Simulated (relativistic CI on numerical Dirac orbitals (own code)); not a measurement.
**Mt⁴⁺ (6d5) in a crystal field**

Calculated by Dirac-Coulomb-Breit CI, separate exchange-only KLI orbitals for each configuration, model QED, valence Slater integrals scaled by 0.7, one configuration in a parametric crystal field (own radial code).

Field parameters in Wybourne normalisation: D4h B²₀ = −7Ds, B⁴₀ = 21(Dq − Dt), B⁴₄ = 21√(5/14) Dq. The field is a parameter set, without covalency.

S is read from ⟨S²⟩ = S(S + 1).

Levels (cm⁻¹, degeneracy): 0 (2), 13156 (2), 13419 (2), 17208 (2), 17768 (2), 23273 (2), 25955 (2), 26040 (2), 28245 (2), 29013 (2), 29242 (2), 30009 (2).

(1) Which field gives this pattern?
A. D4h, 10Dq = 23200, Ds = 1360, Dt = 150 cm⁻¹
B. D4h, 10Dq = 23200, Ds = 3000, Dt = 150 cm⁻¹
C. D4h, 10Dq = 23200, Ds = -270, Dt = 150 cm⁻¹
D. D4h, 10Dq = 23200, Ds = 2180, Dt = 150 cm⁻¹

Results:

(1) C. D4h, 10Dq = 23200, Ds = -270, Dt = 150 cm⁻¹, ground level with S = 0.92.
